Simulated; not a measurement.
`[CH3][In]([NH2])[Br]` + H₂S → `[CH3][In]([SH])[Br]` + NH₃  (ligand exchange at the In–N bond)

Isolated molecules relaxed with PBE0-D4/def2-TZVP; ΔE leaves out vibrations. CCSD(T)/CBS adds triple-zeta CCSD(T) − MP2 to the extrapolated MP2 energy (def2 sets, frozen cores). This one scheme is used for every species. Functionals use def2-TZVPP. Elements past krypton have def2 core potentials. For Br, In outer-core shells are correlated without core-valence functions, which leaves a few kJ/mol of doubt a bond. Scalar relativity is left out up to krypton. One conformer a species, not always the lowest.

| level | ΔE (kcal/mol) |
| --- | --- |
| PBE-D4 | -20.6 |
| LC-ωPBE | -18.7 |

Problem. What does CCSD(T)/CBS give? (Best estimate.)

Solution. The program gave: -19.3 kcal/mol. The listed levels differ from it by -1.3, 0.6 kcal/mol.

Largest T1 diagnostic among the species: 0.012.

Leaving LDA and LC-ωPBE aside and taking each functional with its dispersion term where it has one, the values, not all of them listed here, spread over 2.6 kcal/mol, from HSE06-D4 to CAM-B3LYP-D4. LDA lies +0.9 kcal/mol from PBE without D4. From BLYP to BHLYP (50 % exact exchange), in def2-TZVPP and without D4, ΔE moves by −1.1 kcal/mol. In def2-TZVPP, CCSD(T) changes the Hartree–Fock value by +1.6 kcal/mol (the triples alone add −0.1 kcal/mol) and MP2 changes it by +0.9 kcal/mol.

CCSD(T)/CBS has its own doubt, a few kJ/mol and more with outer-core shells, so smaller differences from it don't rank the levels.

Wall times of runs on species here (3 to 9 atoms): PBE0-D4/def2-TZVPP single point (4 runs), 0.25 to 8.6 s each; CAM-B3LYP-D4/def2-TZVPP single point (4 runs), 0.25 to 8 s each; CCSD(T)/def2-TZVPP single point (4 runs), 0.3 s to 4.1 min each; PBE0-D4/def2-TZVP vibrational analysis (4 runs), 2.9 s to 5 min each. They ran on 2 to 4 threads of AMD EPYC 7R13 or Intel Xeon 6975P-C (where recorded). Some hosts were shared with other jobs. The program was a development build.
